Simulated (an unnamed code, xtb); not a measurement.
One start relaxed at several levels (xtb for GFN2-xTB, else the unnamed code in def2-TZVP with def2 ECPs; the unnamed code runs unrestricted): NbF3Cl, start shape: square planar, trans Cl/F, F/F.

```xyz
5

Nb    -0.0895     0.0162     0.0247
F     -0.2115     1.7173    -1.5368
F     -2.2851     0.4146     0.6303
F      0.0326    -1.6849     1.5861
Cl     2.5533    -0.4633    -0.7043
```
Charge 0, spin multiplicity 2.

The start has about C2v symmetry, which a relaxation tends to keep; saddle points are then followed down their imaginary modes, and whether a run stops on one can hang on numerical noise. Bonds are judged by distance (1.2 times the sum of covalent radii, 1.32 for bridging hydrogen, 1.5 where pieces are held stiffly; atoms across a flat four-ring of two O, N, S or halogen bridges, and doubly bridged s-block atoms, are not joined).

The multiplicity alone is fixed; the levels may sit in different spatial states.

```tsv
level	first stationary point	lowering from it (kcal/mol)	final structure	point group	Cl–Nb bonds (Å)	F–Nb bonds (Å)	lowest mode (cm⁻¹)	rough cost (core-s, shared machine)
GFN2-xTB	first-order saddle, 90i cm⁻¹	3.5	same bonds, four-coordinate with largest angles of 161° and 140°, trans F/F	Cs	2.213	1.776 to 1.852	106	-
PBE0-D3(BJ)	saddle of order 1 or more (145i, 37i cm⁻¹; values under 40i may be noise)	22.1	same bonds, four-coordinate with largest angles of 130° and 123°	Cs	2.279	1.853 to 1.859	107	500
```

Spin–orbit coupling is left out, which matters for heavy atoms. The multiplicity was held at 2; other spin states were not compared, and one may lie lower.
GFN2-xTB: This xTB method has no spin polarisation; the multiplicity only sets the occupations.
PBE0-D3(BJ): At the end point <S²> = 0.75.
